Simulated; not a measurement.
The lead ion Pb3+, 79 electrons, occupied as [Xe] 4f14 5d10 6s0.75 5f0.25 (fractional occupations, a model configuration).

Method: Dirac Kohn-Sham, Wu-Cohen GGA, spin-unpolarised, spherical densities, finite nucleus; open shells fill j = l - 1/2 first; Fermi nuclear charge, rms radius 5.5012 fm; computed with a radial shooting solver on a logarithmic mesh with Libxc functionals.

Energy parts (hartree):
| part | energy |
|---|---|
| total | -20919.1167 |
| kinetic | 24323.6175 |
| electron-nucleus | -52839.6129 |
| Hartree | 7984.8308 |
| exchange-correlation | -387.9520 |

Orbitals (lengths in bohr, moments of r in powers of bohr; <r^-3> diverges for s and p1/2):
| orbital | occ. | eigenvalue (hartree) | <r^-3> |
|---|---|---|---|
| 1s1/2 | 2 | -3231.754 | - |
| 2s1/2 | 2 | -578.4802 | - |
| 2p1/2 | 2 | -555.8997 | - |
| 2p3/2 | 4 | -475.4385 | 23390 |
| 3s1/2 | 2 | -139.6819 | - |
| 3p1/2 | 2 | -129.4189 | - |
| 3p3/2 | 4 | -111.4685 | 5523 |
| 3d3/2 | 4 | -94.47261 | 969.3 |
| 3d5/2 | 6 | -90.65201 | 791.2 |
| 4s1/2 | 2 | -32.46513 | - |
| 4p1/2 | 2 | -28.01066 | - |
| 4p3/2 | 4 | -23.61478 | 1358 |
| 4d3/2 | 4 | -16.32794 | 216.3 |
| 4d5/2 | 6 | -15.50743 | 172.4 |
| 4f5/2 | 6 | -6.07418 | 37.89 |
| 4f7/2 | 8 | -5.88921 | 35.90 |
| 5s1/2 | 2 | -6.37638 | - |
| 5p1/2 | 2 | -4.85282 | - |
| 5p3/2 | 4 | -4.02817 | 250.8 |
| 5d3/2 | 4 | -1.91504 | 26.65 |
| 5d5/2 | 6 | -1.81657 | 20.71 |
| 5f5/2 | 0.25 | -0.40310 | 0.2531 |
| 5f7/2 | 0 | -0.40206 | 0.2404 |
| 6s1/2 | 0.75 | -1.40718 | - |

The highest occupied level is 5f5/2 at -10.969 eV. The electron density at the nucleus is 2.734e+06 e/bohr^3.

The run behind this took 0.19 s of wall time on one thread (processor not recorded).
